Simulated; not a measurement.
Born–Oppenheimer molecular dynamics of C$_{3}$H$_{6}$OSi (11 atoms, charge 0, multiplicity 1). It starts at the highest image of a converged band. Of that band: Neighbouring images differ by up to 2.2 eV, so the band resolves the path poorly. A vibrational analysis at the climbing image gives one clearly imaginary mode, 1327i cm⁻¹: a first-order saddle point.

All numbers below come from RKS PBE-D4/def2-SVP.

```
ensemble                      : NVE (velocity Verlet)
time step                     : 0.5 fs
steps asked                   : 200
starting velocities drawn for : 300 K
seed                          : 9848
```

Frames 0.5 fs apart, positions in Å, forces in eV/Å.

Velocities at 25.0 fs (Å/ps):

```
Si 1.36 1.98 -1.87
O -2.54 -2.91 8.88
C -13.16 -0.30 2.68
C 6.09 -5.27 -17.64
C 11.86 1.87 1.06
H 3.63 -9.84 3.65
H -15.07 7.83 0.58
H 8.57 0.68 10.18
H -14.14 -17.18 9.38
H -22.86 29.55 -16.81
H -15.08 24.21 69.95
```

```xyz
11
Properties=species:S:1:pos:R:3:forces:R:3 time_fs=25.0 energy_less_start_eV=-0.626 T=838
Si -1.794 -0.977 -0.243 0.05 -0.04 0.87
O -0.487 -0.408 0.805 -1.27 -0.96 0.22
C -0.043 0.651 0.151 -1.07 -0.03 -0.96
C 1.199 1.022 0.641 2.29 0.28 -1.90
C 2.119 0.822 -0.383 1.44 0.51 4.46
H -2.859 0.032 -0.340 -0.32 0.40 0.05
H -1.302 -1.278 -1.602 0.22 -0.32 -0.20
H -2.346 -2.173 0.537 0.24 0.15 -0.35
H 1.605 1.016 1.641 -0.13 -0.16 1.10
H 2.106 0.957 -1.409 -0.86 0.01 -2.57
H 3.144 0.607 0.058 -0.58 0.17 -0.72
11
Properties=species:S:1:pos:R:3:forces:R:3 time_fs=25.5 energy_less_start_eV=-0.684 T=887
Si -1.793 -0.976 -0.243 0.06 -0.08 0.97
O -0.489 -0.409 0.809 -1.19 -0.88 0.19
C -0.050 0.651 0.153 -1.00 -0.02 -0.94
C 1.202 1.020 0.632 2.01 0.21 -1.37
C 2.125 0.823 -0.382 1.40 0.63 3.80
H -2.857 0.028 -0.338 -0.39 0.46 0.05
H -1.309 -1.275 -1.602 0.26 -0.34 -0.26
H -2.342 -2.172 0.542 0.24 0.15 -0.37
H 1.598 1.008 1.647 -0.22 -0.16 0.75
H 2.093 0.972 -1.421 -0.71 -0.11 -1.87
H 3.136 0.619 0.092 -0.46 0.15 -0.94
11
Properties=species:S:1:pos:R:3:forces:R:3 time_fs=26.0 energy_less_start_eV=-0.729 T=925
Si -1.792 -0.975 -0.244 0.07 -0.10 1.05
O -0.490 -0.411 0.814 -1.10 -0.79 0.16
C -0.057 0.651 0.154 -0.92 -0.02 -0.92
C 1.206 1.017 0.623 1.69 0.13 -0.78
C 2.131 0.824 -0.380 1.32 0.80 2.91
H -2.857 0.025 -0.336 -0.43 0.50 0.05
H -1.315 -1.272 -1.603 0.29 -0.36 -0.31
H -2.337 -2.171 0.546 0.24 0.15 -0.39
H 1.590 0.998 1.655 -0.32 -0.15 0.35
H 2.079 0.986 -1.437 -0.53 -0.28 -1.00
H 3.127 0.632 0.124 -0.29 0.12 -1.13
11
Properties=species:S:1:pos:R:3:forces:R:3 time_fs=26.5 energy_less_start_eV=-0.746 T=939
Si -1.792 -0.974 -0.245 0.06 -0.09 1.10
O -0.492 -0.413 0.818 -1.00 -0.68 0.13
C -0.064 0.650 0.155 -0.83 -0.02 -0.90
C 1.210 1.015 0.613 1.31 0.05 -0.16
C 2.138 0.825 -0.378 1.19 0.97 1.95
H -2.857 0.022 -0.334 -0.46 0.51 0.05
H -1.321 -1.270 -1.604 0.31 -0.37 -0.34
H -2.331 -2.170 0.548 0.23 0.14 -0.40
H 1.582 0.989 1.664 -0.40 -0.14 -0.04
H 2.064 1.000 -1.455 -0.33 -0.45 -0.12
H 3.117 0.645 0.153 -0.08 0.08 -1.27
11
Properties=species:S:1:pos:R:3:forces:R:3 time_fs=27.0 energy_less_start_eV=-0.731 T=927
Si -1.791 -0.973 -0.246 0.04 -0.06 1.11
O -0.494 -0.414 0.823 -0.89 -0.57 0.10
C -0.071 0.650 0.155 -0.73 -0.04 -0.87
C 1.214 1.012 0.604 0.88 -0.04 0.44
C 2.145 0.826 -0.375 1.04 1.14 1.02
H -2.859 0.021 -0.332 -0.45 0.51 0.05
H -1.327 -1.269 -1.606 0.32 -0.37 -0.35
H -2.325 -2.169 0.550 0.21 0.12 -0.40
H 1.572 0.979 1.672 -0.46 -0.12 -0.41
H 2.047 1.013 -1.474 -0.12 -0.61 0.67
H 3.107 0.658 0.179 0.16 0.04 -1.37
11
Properties=species:S:1:pos:R:3:forces:R:3 time_fs=27.5 energy_less_start_eV=-0.690 T=893
Si -1.790 -0.972 -0.246 0.01 -0.01 1.09
O -0.496 -0.416 0.828 -0.78 -0.44 0.06
C -0.079 0.650 0.156 -0.62 -0.06 -0.83
C 1.219 1.010 0.595 0.41 -0.13 1.00
C 2.152 0.828 -0.372 0.87 1.28 0.19
H -2.862 0.022 -0.329 -0.43 0.48 0.05
H -1.331 -1.269 -1.609 0.32 -0.37 -0.33
H -2.318 -2.167 0.551 0.19 0.09 -0.39
H 1.562 0.969 1.680 -0.49 -0.10 -0.73
H 2.031 1.024 -1.491 0.09 -0.74 1.32
H 3.097 0.671 0.202 0.43 0.00 -1.43
11
Properties=species:S:1:pos:R:3:forces:R:3 time_fs=28.0 energy_less_start_eV=-0.634 T=845
Si -1.789 -0.971 -0.247 -0.03 0.07 1.03
O -0.498 -0.418 0.832 -0.67 -0.31 0.02
C -0.086 0.650 0.156 -0.49 -0.08 -0.79
C 1.223 1.007 0.585 -0.10 -0.23 1.50
C 2.159 0.830 -0.369 0.69 1.39 -0.52
H -2.865 0.023 -0.327 -0.38 0.42 0.05
H -1.335 -1.270 -1.613 0.31 -0.36 -0.29
H -2.311 -2.165 0.551 0.17 0.05 -0.38
H 1.550 0.958 1.686 -0.49 -0.07 -0.98
H 2.015 1.034 -1.505 0.29 -0.85 1.80
H 3.088 0.684 0.222 0.70 -0.03 -1.44
11
Properties=species:S:1:pos:R:3:forces:R:3 time_fs=28.5 energy_less_start_eV=-0.575 T=795
Si -1.789 -0.970 -0.247 -0.08 0.16 0.95
O -0.500 -0.421 0.837 -0.56 -0.18 -0.02
C -0.094 0.650 0.156 -0.36 -0.11 -0.74
C 1.228 1.004 0.577 -0.62 -0.33 1.92
C 2.167 0.832 -0.366 0.53 1.47 -1.10
H -2.870 0.025 -0.324 -0.31 0.35 0.06
H -1.338 -1.272 -1.617 0.30 -0.34 -0.24
H -2.303 -2.163 0.550 0.14 0.00 -0.36
H 1.537 0.948 1.689 -0.46 -0.04 -1.16
H 1.999 1.041 -1.514 0.47 -0.92 2.12
H 3.081 0.698 0.237 0.96 -0.07 -1.43
11
Properties=species:S:1:pos:R:3:forces:R:3 time_fs=29.0 energy_less_start_eV=-0.526 T=753
Si -1.788 -0.969 -0.247 -0.13 0.27 0.84
O -0.503 -0.423 0.841 -0.45 -0.05 -0.06
C -0.102 0.649 0.157 -0.22 -0.15 -0.69
C 1.232 1.002 0.568 -1.13 -0.42 2.27
C 2.174 0.835 -0.364 0.37 1.51 -1.55
H -2.875 0.029 -0.322 -0.23 0.27 0.06
H -1.340 -1.274 -1.622 0.28 -0.31 -0.16
H -2.295 -2.160 0.549 0.11 -0.06 -0.33
H 1.523 0.937 1.690 -0.41 -0.01 -1.28
H 1.984 1.046 -1.519 0.64 -0.96 2.30
H 3.076 0.711 0.250 1.19 -0.09 -1.39
11
Properties=species:S:1:pos:R:3:forces:R:3 time_fs=29.5 energy_less_start_eV=-0.493 T=725
Si -1.787 -0.968 -0.247 -0.19 0.38 0.71
O -0.505 -0.425 0.846 -0.35 0.08 -0.11
C -0.109 0.649 0.156 -0.08 -0.19 -0.65
C 1.236 0.999 0.560 -1.63 -0.51 2.53
C 2.182 0.838 -0.361 0.24 1.53 -1.86
H -2.881 0.033 -0.319 -0.14 0.18 0.06
H -1.341 -1.278 -1.628 0.25 -0.28 -0.08
H -2.287 -2.158 0.546 0.07 -0.12 -0.30
H 1.508 0.926 1.688 -0.33 0.02 -1.31
H 1.972 1.050 -1.518 0.78 -0.97 2.35
H 3.074 0.723 0.259 1.39 -0.11 -1.35
11
Properties=species:S:1:pos:R:3:forces:R:3 time_fs=30.0 energy_less_start_eV=-0.484 T=717
Si -1.787 -0.967 -0.248 -0.25 0.49 0.58
O -0.507 -0.427 0.850 -0.25 0.21 -0.16
C -0.117 0.649 0.156 0.06 -0.24 -0.60
C 1.240 0.996 0.552 -2.08 -0.60 2.69
C 2.189 0.841 -0.359 0.14 1.51 -2.02
H -2.888 0.037 -0.316 -0.05 0.08 0.06
H -1.342 -1.282 -1.633 0.22 -0.25 0.01
H -2.278 -2.156 0.543 0.04 -0.18 -0.26
H 1.492 0.916 1.682 -0.24 0.04 -1.28
H 1.960 1.050 -1.511 0.89 -0.95 2.28
H 3.075 0.736 0.265 1.52 -0.12 -1.30
11
Properties=species:S:1:pos:R:3:forces:R:3 time_fs=30.5 energy_less_start_eV=-0.497 T=728
Si -1.786 -0.966 -0.248 -0.31 0.60 0.44
O -0.510 -0.429 0.855 -0.16 0.33 -0.20
C -0.125 0.649 0.156 0.20 -0.29 -0.56
C 1.244 0.993 0.545 -2.47 -0.69 2.76
C 2.197 0.844 -0.358 0.08 1.46 -2.02
H -2.894 0.042 -0.313 0.04 -0.01 0.06
H -1.343 -1.286 -1.639 0.18 -0.21 0.11
H -2.270 -2.155 0.539 0.00 -0.24 -0.22
H 1.476 0.905 1.673 -0.14 0.07 -1.17
H 1.951 1.049 -1.499 0.98 -0.91 2.09
H 3.080 0.748 0.268 1.59 -0.12 -1.27
```

Of the whole run (100 fs, mean temperature of the second half 990 K): The conserved energy stayed within 0.23 meV per atom of its start (net change -0.036 meV per atom), so the integration is sound. The system heated up, since it started high on the potential surface and ran downhill. A run of 0.1 ps of so small a system gives no equilibrium averages. The orbitals stay closed-shell, which can raise the energy where a bond breaks towards radicals; this wasn't checked here.

Time of the run: 9.1 min on 2 threads of Arm Neoverse N1, on a shared host, peak memory 0.14 GiB.
